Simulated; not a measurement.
A basis-limit estimate, worked out

An elementary step of C2H9NSi, closed shell (C₂H₉NSi (CC[SiH2]N) → SiNH₃ ([NH][SiH2]) + C₂H₆ (CC); Si–C, N–H broken or loosened, C–H formed or tightened). “Start” and “end” are the PBE0-D4/def2-TZVP structures reached by relaxing down either side of its saddle point, with the molecules still in contact.

Program: an electronic-structure code. Basis: def2-TZVPP and def2-QZVPP. Cores are frozen in the correlated methods.

Energies in eV:

| quantity | end | start |
| --- | --- | --- |
| Hartree–Fock, triple zeta (X = 3) | -11547.77328 | -11550.11513 |
| Hartree–Fock, quadruple zeta (X = 4) | -11548.21768 | -11550.55203 |
| MP2 correlation, X = 3 | -19.30955 | -19.09697 |
| MP2 correlation, X = 4 | -20.57193 | -20.38227 |
| CCSD(T) correlation, X = 3 | -21.46520 | -21.22033 |

**Question.** Work out the step energy at the basis limit: extrapolate Hartree–Fock as E(X) = E∞ + A exp(−7.88 √X) and the MP2 correlation as E(X) = E∞ + B X^−2.97 (the exponents that Neese and Valeev fitted for def2-TZVPP and QZVPP), then add CCSD(T) − MP2 in triple zeta.

**Answer.** Each step is linear, so take the differences first (end − start): Hartree–Fock 2.34185 (X = 3) and 2.33435 (X = 4); MP2 correlation -0.21258 and -0.18966; CCSD(T) correlation -0.24487.
Two points give E∞ = E(4) + w [E(4) − E(3)], with w = 1/(exp(7.88 (2 − √3)) − 1) = 0.1377 for Hartree–Fock and w = 1/((4/3)^2.97 − 1) = 0.7407 for the correlation.
Hartree–Fock: 2.33435 + 0.1377 × (-0.00750) = 2.3333 eV.
MP2 correlation: -0.18966 + 0.7407 × 0.02292 = -0.1727 eV.
CCSD(T) − MP2: -0.24487 − (-0.21258) = -0.0323 eV.
Sum: 2.3333 + (-0.1727) + (-0.0323) = 2.1283 eV, or 49.08 kcal/mol. Plain CCSD(T) in triple zeta gives 2.0970 eV, so the larger basis shifts the result by 0.0313 eV.

T1 diagnostic: at most 0.016.

Labels in which every atom is bracketed show which atoms are joined, not bond orders.

For scale, one of the runs: CCSD(T)/def2-TZVPP, 261 basis functions, launched by `dft run in.yaml --threads 4 --pin off --events-out ev --progress --plain --max-ram 9574MiB`. Time: 120 s of wall clock on 4 CPU threads of an Arm Neoverse V2; the host was shared. Peak host memory: 6.2 GiB.
